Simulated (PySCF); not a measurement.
A mixed set of molecules.

All values: CAM-B3LYP/def2-SVPD (PySCF) at PBE0-D3(BJ)/def2-SVP geometries, gas phase, one conformer each. Core orbitals are frozen in the response; Δα² is half the sum of the squared differences of the principal polarisabilities. Atoms past krypton carry effective core potentials. The calculation is non-relativistic apart from the core potentials, for gallium, germanium and selenium too.

**Question.** Rank by HOMO–LUMO gap, highest first.
A. `N[CH2][GeH3]`
B. `CO[SiH2][SiH3]`
C. `C[S+]([GaH3-])C`
D. `C[Se][Ag]<-[C-]#[O+]`
E. `C[N](C)[AlH2-][O+](C)C`

**Answer.** B (10.26 eV), C (9.75 eV), A (9.41 eV), E (7.78 eV), D (5.26 eV).

**Question.** Rank by vertical ionisation energy (ΔSCF), lowest first.
A. `N[CH2][GeH3]`
B. `[SiH3][SiH2]OC`
C. `CC/C=C/CC`
D. `C[Se][Ag]<-[C-]#[O+]`
E. `C[S+](C)[GaH3-]`

**Answer.** D (7.52 eV), C (9.03 eV), A (9.38 eV), E (9.85 eV), B (10.27 eV).

**Question.** Rank by HOMO energy, lowest first.
A. `N[CH2][GeH3]`
B. `CO[SiH2][SiH3]`
C. `C[N](C)[AlH2-][O+](C)C`
D. `C[S+](C)[GaH3-]`
E. `C[Se][Ag]<-[C-]#[O+]`

**Answer.** B (-9.45 eV), D (-9.01 eV), A (-8.38 eV), C (-6.95 eV), E (-6.77 eV).

All values together:

```tsv
SMILES	formula	μ (D)	HOMO (eV)	LUMO (eV)	α (Å³)	Δα (Å³)	electrons	α per electron (Å³)	ΔSCF removal energy (eV)
C[S+](C)[GaH3-]	C2H9GaS	4.40	-9.01	0.74	12.24	2.26	68	0.180	9.85
CO[SiH2][SiH3]	CH8OSi2	1.06	-9.45	0.81	11.25	3.40	50	0.225	10.27
CC/C=C/CC	C6H12	0.02	-8.28	1.42	11.50	4.85	48	0.240	9.03
N[CH2][GeH3]	CH7GeN	1.63	-8.38	1.03	8.22	1.70	52	0.158	9.38
C[Se][Ag]<-[C-]#[O+]	C2H3AgOSe	4.84	-6.77	-1.50	13.73	9.72	104	0.132	7.52
C[N](C)[AlH2-][O+](C)C	C4H14AlNO	4.71	-6.95	0.83	14.06	2.21	66	0.213	–
```

Conformers: `[CH3:1][O:2][SiH2:3][SiH3:4]` with C1–O2–Si3–Si4 179°; `[CH3:1][CH2:2]/[CH:3]=[CH:4]/[CH2:5][CH3:6]` with C1–C2–C3–C4 -118°, C3–C4–C5–C6 -118°; `[NH2:1][CH2:2][GeH3:3]` with H–N1–C2–Ge3 -175° and 67°; `[CH3:1][N:2]([CH3:3])[AlH2-:4][O+:5]([CH3:6])[CH3:7]` with C1–N2–Al4–O5 83°, N2–Al4–O5–C6 32°.

A dash marks a removal energy that wasn't run or isn't settled.

**Question.** By how much does the ΔSCF value exceed −ε(HOMO) over the species that have both?

**Answer.** By 0.76 to 1.01 eV, 0.84 eV on average, over 5 species.

Timing: 6 timed runs behind this (TDDFT CAM-B3LYP/def2-SVPD; inputs of 8 to 21 atoms) took 24 s to 3.3 min of wall time each (median 94 s), on one thread of Arm Neoverse V1 (where recorded). Some hosts were shared with other jobs, which can slow a run.
